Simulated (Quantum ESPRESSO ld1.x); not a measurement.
Input file for ld1.x (Quantum ESPRESSO 7.5):

```
 &input
    atom='Am',
    iswitch=1,
    rel=1,
    lsd=1,
    dft='SLA-VWN',
    config='[He] 2s0 2p0',
    verbosity='high',
    prefix='ld1',
    max_out_wfc=37,
    file_charge='ld1.rho',
 /
```

Command: `OMP_NUM_THREADS=1 ld1.x < ld1.in > ld1.out`

It prints, in part:

```
     Program LD1 v.7.5 starts

     --------------------------- All-electron run ----------------------------

     scalar relativistic calculation

     atomic number is 95.00
     dft =SLA-VWN   lsd =1 sic =0 latt =0  beta=0.20 tr2=1.0E-14
     Exchange-correlation= SLA-VWN
                           (   1   2   0   0   0   0   0)
     mesh =2145 r(mesh) =  99.29777 a.u. xmin = -8.00 dx = 0.00800
     1 Ry =  13.60569312 eV, c = 137.03599908

     n l     nl                  e(Ry)          e(Ha)          e(eV)
     1 0     1S 1( 1.00)  -10278.594884156   -5139.297442078-139847.4077294
     2 0     2S 1( 0.00)   -2632.012406731   -1316.006203365 -35810.3531019
     2 1     2P 1( 0.00)   -2331.063723457   -1165.531861728 -31715.7376715
     1 0     1S 2( 1.00)  -10278.594884156   -5139.297442078-139847.4077294
     2 0     2S 2( 0.00)   -2632.012406731   -1316.006203365 -35810.3531019
     2 1     2P 2( 0.00)   -2331.063723457   -1165.531861728 -31715.7376715

     final scf error:  2.3E-15 reached in  10 iterations

     Etot =  -20811.778327 Ry,  -10405.889163 Ha, -283158.669257 eV
     Total magnetization:    0.00 Bohr mag.

     Ekin =   28819.461801 Ry,   14409.730900 Ha,  392108.753228 eV
     Encl =  -49798.743890 Ry,  -24899.371945 Ha, -677546.427283 eV
     Eh   =     297.842502 Ry,     148.921251 Ha,    4052.353687 eV
     Exc  =    -130.338739 Ry,     -65.169370 Ha,   -1773.348889 eV
```

Run on one thread of a shared host, so times are rough (Intel(R) Xeon(R) Processor @ 2.60GHz): 0.6 s of CPU time, 0.84 s wall, 10 iterations on 2145 mesh points.
